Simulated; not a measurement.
CH₈GaNSi (`[CH3][GaH][NH][SiH3]`). Total charge 0; spin multiplicity 1.

Z-matrix (Å, degrees):
```
C
Ga 1 1.959
H 1 1.094 2 109.7
H 1 1.091 2 111.4 3 118.9
H 1 1.092 2 111.4 3 -119.3
N 2 1.842 1 116.6 3 95.4
H 2 1.565 1 127.7 3 -83.9
Si 6 1.722 2 128.3 1 0.4
H 6 1.009 2 116.1 1 -179.4
H 8 1.491 6 112.1 2 60.9
H 8 1.488 6 109.3 2 -178.9
H 8 1.491 6 112.0 2 -58.6
```

Task: List the harmonic frequencies (cm⁻¹, unscaled) at PBE0-D4/def2-TZVP. (Estimate.)

Result: the program gave: 84i, 25i, 95, 117, 212, 365, 488, 528, 574, 592, 708, 728, 750, 771, 916, 936, 960, 990, 1134, 1232, 1446, 1451, 1979, 2188, 2201, 2214, 3052, 3131, 3150, 3624.

Task: Is this a minimum?

Result: No: 1 imaginary mode, so it is a saddle point.

Wall-clock time of a run on this molecule: PBE0-D4/def2-TZVP vibrational analysis, 99 s. It ran on 4 threads of Intel Xeon 6975P-C. Shared host; development build.
